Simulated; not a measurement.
Program: an electronic-structure code.

input.yaml

```yaml
crystal:
  periodic: [false, false, false]
  atoms:
    - { symbol: Ge, position_ang: [0.025956, 0.067232, 0.008328] }
    - { symbol: Ge, position_ang: [-0.002554, 6.2e-05, 2.430953] }
    - { symbol: H, position_ang: [-1.437972, -0.226649, 2.932338] }
    - { symbol: H, position_ang: [0.902906, -1.137079, 2.930837] }
    - { symbol: H, position_ang: [0.518593, 1.341244, 2.980452] }
    - { symbol: H, position_ang: [1.440584, 0.183799, -0.590696] }
    - { symbol: H, position_ang: [-0.906233, 1.138455, -0.588746] }
    - { symbol: F, position_ang: [-0.600881, -1.473165, -0.543066] }
basis:
  gaussian: { orbitals: def2-SVP }
hamiltonian:
  xc: pbe0
md:
  timestep: 0.5
  n_steps: 25
  ensemble: nvt_langevin
  initial_velocities: maxwell_boltzmann
  seed: 821378
```

Run as:

```bash
$ dft run input.yaml --threads 2 --pin off --max-ram 3072MiB --backend cpu --events-out ev --progress --plain --runs-dir out
```

**Question.** What does the program answer?

**Answer.** The input was rejected before any iteration.

```
Error: invalid value for `md.temperature`: is required — the nvt_* ensembles, npt_langevin and the maxwell_boltzmann velocity draw need a target temperature in K
```

The PBE0/def2-SVP dynamics run behind this (8 atoms in its input) lasted 0.03 s of wall time on 2 threads of Arm Neoverse V1. The host was shared with other jobs. The program was a development build.
